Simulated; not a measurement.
The numbers below are computed, except where a source is named.
The polonium ion Po+, configuration [Hg] 6p(1/2: 1, 3/2: 2) (the NIST ground configuration). Level of theory: Dirac Kohn-Sham, BLYP, spin-unpolarised, spherical densities, finite nucleus; Fermi nuclear charge, rms radius 5.5628 fm (a radial shooting solver on a logarithmic mesh with Libxc functionals).

Normalised radial functions P(r) = r R(r) (large component), r in bohr:

| r | 5d5/2 | 6s1/2 | 6p3/2 |
|---|---|---|---|
| 0.0011 | 0.0000 | 0.0424 | 0.0007 |
| 0.00128 | 0.0000 | 0.0469 | 0.0010 |
| 0.001491 | 0.0000 | 0.0518 | 0.0013 |
| 0.001735 | 0.0000 | 0.0570 | 0.0017 |
| 0.002036 | 0.0001 | 0.0626 | 0.0023 |
| 0.002371 | 0.0001 | 0.0682 | 0.0030 |
| 0.00276 | 0.0001 | 0.0737 | 0.0039 |
| 0.003213 | 0.0002 | 0.0790 | 0.0051 |
| 0.00374 | 0.0003 | 0.0840 | 0.0067 |
| 0.004354 | 0.0005 | 0.0882 | 0.0087 |
| 0.005069 | 0.0008 | 0.0914 | 0.0112 |
| 0.005901 | 0.0012 | 0.0929 | 0.0145 |
| 0.00687 | 0.0019 | 0.0924 | 0.0185 |
| 0.007998 | 0.0028 | 0.0890 | 0.0235 |
| 0.009311 | 0.0043 | 0.0822 | 0.0297 |
| 0.01084 | 0.0064 | 0.0713 | 0.0370 |
| 0.01262 | 0.0096 | 0.0557 | 0.0456 |
| 0.01469 | 0.0141 | 0.0351 | 0.0554 |
| 0.0171 | 0.0207 | 0.0096 | 0.0662 |
| 0.01991 | 0.0299 | -0.0203 | 0.0775 |
| 0.02336 | 0.0436 | -0.0547 | 0.0890 |
| 0.0272 | 0.0615 | -0.0874 | 0.0982 |
| 0.03166 | 0.0852 | -0.1162 | 0.1039 |
| 0.03686 | 0.1157 | -0.1362 | 0.1040 |
| 0.04291 | 0.1535 | -0.1420 | 0.0962 |
| 0.04996 | 0.1983 | -0.1284 | 0.0782 |
| 0.05816 | 0.2478 | -0.0922 | 0.0488 |
| 0.06771 | 0.2977 | -0.0340 | 0.0086 |
| 0.07882 | 0.3406 | 0.0399 | -0.0391 |
| 0.09176 | 0.3662 | 0.1167 | -0.0876 |
| 0.1068 | 0.3620 | 0.1776 | -0.1271 |
| 0.1244 | 0.3156 | 0.2017 | -0.1456 |
| 0.1448 | 0.2185 | 0.1726 | -0.1329 |
| 0.1685 | 0.0714 | 0.0863 | -0.0840 |
| 0.1962 | -0.1120 | -0.0416 | -0.0041 |
| 0.2284 | -0.3024 | -0.1757 | 0.0898 |
| 0.2681 | -0.4650 | -0.2711 | 0.1740 |
| 0.3121 | -0.5372 | -0.2737 | 0.2094 |
| 0.3633 | -0.4951 | -0.1728 | 0.1804 |
| 0.4229 | -0.3288 | 0.0108 | 0.0856 |
| 0.4923 | -0.0581 | 0.2205 | -0.0538 |
| 0.5732 | 0.2706 | 0.3817 | -0.1982 |
| 0.6673 | 0.5957 | 0.4294 | -0.3015 |
| 0.7768 | 0.8562 | 0.3326 | -0.3263 |
| 0.9043 | 1.0085 | 0.1071 | -0.2561 |
| 1.053 | 1.0372 | -0.1903 | -0.1011 |
| 1.226 | 0.9569 | -0.4841 | 0.1067 |
| 1.427 | 0.8025 | -0.7068 | 0.3244 |
| 1.661 | 0.6154 | -0.8187 | 0.5115 |
| 1.934 | 0.4319 | -0.8136 | 0.6381 |
| 2.251 | 0.2764 | -0.7139 | 0.6897 |
| 2.621 | 0.1601 | -0.5590 | 0.6675 |
| 3.075 | 0.0799 | -0.3823 | 0.5804 |
| 3.58 | 0.0363 | -0.2361 | 0.4615 |
| 4.168 | 0.0143 | -0.1283 | 0.3330 |
| 4.852 | 0.0048 | -0.0605 | 0.2162 |
| 5.649 | 0.0013 | -0.0242 | 0.1244 |
| 6.576 | 0.0003 | -0.0080 | 0.0624 |
| 7.656 | 0.0000 | -0.0021 | 0.0269 |
| 8.912 | 0.0000 | -0.0004 | 0.0098 |

5d5/2: eigenvalue -39.969 eV, 2 radial nodes at r = 0.179, 0.506 bohr, <r> = 1.19 bohr, 90 % of the charge inside 1.78 bohr. 6s1/2: eigenvalue -24.740 eV, 5 radial nodes at r = 0.0180, 0.0728, 0.187, 0.420, 0.957 bohr, <r> = 2.02 bohr, 90 % of the charge inside 2.92 bohr. 6p3/2: eigenvalue -12.109 eV, 4 radial nodes at r = 0.0697, 0.198, 0.466, 1.14 bohr, <r> = 2.73 bohr, 90 % of the charge inside 4.04 bohr.

Run time: the run behind this took 0.15 s on one thread (processor not recorded).
